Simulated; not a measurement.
Mn(tmeda)(tfac)2 (C₁₆H₂₄F₆MnN₂O₄). The state is a quartet with charge 0. Geometry PBE-D4/def2-SVP; atoms count from 1.

```xyz
53

Mn   -0.014    0.110    0.141
N     1.902    0.676   -1.153
C     2.975   -0.280   -0.858
C     1.593    0.672   -2.585
C     2.206    2.026   -0.652
C     1.958    2.148    0.851
N     0.537    1.912    1.214
C    -0.324    3.050    0.836
C     0.404    1.679    2.670
H     3.910   -0.027   -1.415
H     2.652   -1.298   -1.151
H     3.193   -0.311    0.224
H     2.469    0.985   -3.205
H     0.736    1.344   -2.775
H     1.293   -0.350   -2.884
H     1.563    2.743   -1.200
H     3.263    2.319   -0.871
H     2.284    3.154    1.206
H     2.561    1.396    1.398
H    -0.030    3.963    1.402
H    -1.373    2.792    1.068
H    -0.261    3.245   -0.249
H     0.723    2.583    3.238
H    -0.654    1.452    2.896
H     1.017    0.809    2.962
O    -0.466   -1.438   -0.768
C    -0.232   -2.681   -0.432
C    -0.979   -3.709   -1.237
C     0.619   -3.035    0.636
C     1.228   -2.081    1.459
C     2.213   -2.467    2.538
F     3.471   -2.018    2.234
F     2.299   -3.802    2.717
F     1.893   -1.906    3.732
O     1.066   -0.785    1.372
H    -0.901   -3.486   -2.321
H    -2.059   -3.669   -0.974
H    -0.610   -4.734   -1.047
H     0.803   -4.097    0.842
O    -1.041    1.177   -1.197
C    -2.265    0.950   -1.539
C    -2.636    1.385   -2.937
C    -3.223    0.314   -0.722
C    -2.929   -0.137    0.584
C    -3.931   -1.075    1.277
F    -3.485   -2.357    1.188
F    -5.166   -1.037    0.720
F    -4.061   -0.782    2.585
O    -1.858    0.070    1.229
H    -2.072    0.772   -3.672
H    -2.327    2.439   -3.096
H    -3.718    1.286   -3.144
H    -4.217    0.110   -1.138
```

Single mean-field runs in def2-TZVP are fitted with def2-universal-jkfit. The charge 0 quartet is spin-contaminated (final ⟨S²⟩ up to 4.43, 3.75 for a pure state). At PBE0-D4/def2-TZVP a sextet of charge 0 lies 1.28 eV below the quartet, each at its own geometry.

Question: Estimate the Mulliken populations of the heavy atoms from the PBE0/def2-TZVP orbitals of the program.

Answer: 
| atom | charge (e) | spin (α − β) | d electrons |
| --- | --- | --- | --- |
| Mn1 | 0.69 | 3.70 | 5.20 |
| N2 | -0.09 | 0.01 | – |
| C3 | -0.33 | 0.00 | – |
| C4 | -0.31 | 0.00 | – |
| C5 | -0.20 | 0.01 | – |
| C6 | -0.19 | 0.00 | – |
| N7 | -0.03 | -0.06 | – |
| C8 | -0.33 | 0.01 | – |
| C9 | -0.30 | 0.00 | – |
| O26 | -0.46 | -0.04 | – |
| C27 | 0.39 | -0.36 | – |
| C28 | -0.40 | 0.03 | – |
| C29 | -0.47 | 0.18 | – |
| C30 | 0.27 | -0.38 | – |
| C31 | 0.43 | 0.00 | – |
| F32 | -0.18 | -0.01 | – |
| F33 | -0.16 | 0.00 | – |
| F34 | -0.17 | -0.01 | – |
| O35 | -0.52 | -0.06 | – |
| O40 | -0.48 | -0.02 | – |
| C41 | 0.46 | 0.02 | – |
| C42 | -0.42 | 0.00 | – |
| C43 | -0.44 | 0.01 | – |
| C44 | 0.32 | 0.01 | – |
| C45 | 0.44 | 0.00 | – |
| F46 | -0.16 | 0.00 | – |
| F47 | -0.17 | 0.00 | – |
| F48 | -0.15 | 0.00 | – |
| O49 | -0.44 | 0.01 | – |
Mulliken values depend strongly on the basis.

Question: Where does the spin sit?

Answer: Summed by element: Mn 3.70, N -0.05, C -0.48, H -0.04, O -0.11, F -0.02, of 3 unpaired in all. Largest on single atoms: Mn1 3.70, C30 -0.38, C27 -0.36.

Question: And the Mayer bond orders between heavy atoms (over 0.3)?

Answer: Mn1–N7 0.47 (2.17 Å); Mn1–O26 0.77 (1.85 Å); Mn1–O35 0.71 (1.87 Å); Mn1–O40 0.46 (2.00 Å); Mn1–O49 0.31 (2.14 Å); N2–C3 0.94 (1.47 Å); N2–C4 0.95 (1.46 Å); N2–C5 0.94 (1.47 Å); C5–C6 1.03 (1.53 Å); C6–N7 0.90 (1.48 Å); N7–C8 0.96 (1.48 Å); N7–C9 0.94 (1.48 Å); O26–C27 1.17 (1.31 Å); C27–C28 0.98 (1.50 Å); C27–C29 1.35 (1.41 Å); C29–C30 1.39 (1.40 Å); C30–C31 1.07 (1.51 Å); C30–O35 1.14 (1.31 Å); C31–F32 1.10 (1.37 Å); C31–F33 1.15 (1.35 Å); C31–F34 1.14 (1.36 Å); O40–C41 1.37 (1.29 Å); C41–C42 0.96 (1.51 Å); C41–C43 1.36 (1.41 Å); C43–C44 1.35 (1.41 Å); C44–C45 1.01 (1.54 Å); C44–O49 1.51 (1.27 Å); C45–F46 1.14 (1.36 Å); C45–F47 1.13 (1.36 Å); C45–F48 1.16 (1.35 Å).
